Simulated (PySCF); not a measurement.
All of these have the formula C5H5F3O. Level of theory: TDDFT B3LYP/def2-SVPD, vertical, gas phase, core orbitals frozen in the response (PySCF). Geometries: GFN2-xTB; one conformer of each isolated species. Triplets are in the Tamm–Dancoff approximation.

A. `C=CC(=C)OC(F)(F)F`
B. `C[C@H](C=C=O)C(F)(F)F`
C. `O=C=CC[C@@H](F)C(F)F`
D. `O=C1CC(F)(F)C[C@@H]1F`

Lowest singlet levels (six at most, fewer where fewer were computed) with oscillator strengths:

1. 3.67 eV (f 0.000); 6.11 eV (f 0.015); 6.79 eV (f 0.028); 6.94 eV (f 0.011); 7.14 eV (f 0.015); 7.17 eV (f 0.011); T1 3.31 eV
2. 3.71 eV (f 0.000); 6.22 eV (f 0.014); 6.98 eV (f 0.003); 7.05 eV (f 0.038); 7.41 eV (f 0.048); 7.63 eV (f 0.002); T1 3.35 eV
3. 4.03 eV (f 0.000); 6.71 eV (f 0.004); 7.13 eV (f 0.019); 7.16 eV (f 0.009); 7.61 eV (f 0.002); 7.78 eV (f 0.011); T1 3.50 eV
4. 5.77 eV (f 0.544); 6.59 eV (f 0.000); 6.71 eV (f 0.030); 7.28 eV (f 0.014); 7.32 eV (f 0.024); 7.65 eV (f 0.000); T1 3.30 eV

Question: Match each spectrum to its molecule.

Answer: 1 = C, 2 = B, 3 = D, 4 = A.
- A: S1 at 5.77 eV, HOMO→LUMO (96%); Löwdin shares by element: HOMO carbon 84% or more (atoms not listed hold the other 16%); LUMO carbon 81% or more (atoms not listed hold the other 19%); HOMO -7.14 and LUMO -1.56 eV; point group Cs, 2 of its 6 listed states under f = 0.0005.
- B: S1 at 3.71 eV, HOMO→LUMO (100%); Löwdin shares by element: HOMO carbon 66% or more, oxygen 22%; LUMO carbon 52% or more, oxygen 32%, hydrogen 6% or more; HOMO -7.09 and LUMO -1.67 eV.
- C: S1 at 3.67 eV, HOMO→LUMO (99%); Löwdin shares by element: HOMO carbon 66% or more, oxygen 22%; LUMO carbon 51% or more, oxygen 32%, hydrogen 6% or more; HOMO -6.91 and LUMO -1.55 eV.
- D: S1 at 4.03 eV, HOMO→LUMO (99%); S1 has the pattern of n→π* at C=O; HOMO -7.81 and LUMO -2.04 eV.
B and C have S1 within 0.05 eV of each other; their strongest listed levels stand at 7.41 eV (f 0.048) and 6.79 eV (f 0.028).

Run times: 4 timed runs behind this (TDDFT B3LYP/def2-SVPD; inputs of 14 atoms) needed 45 s to 2.2 min of wall time each, on one thread of various Arm Neoverse and Intel Xeon processors (where recorded). Some hosts were shared with other jobs.
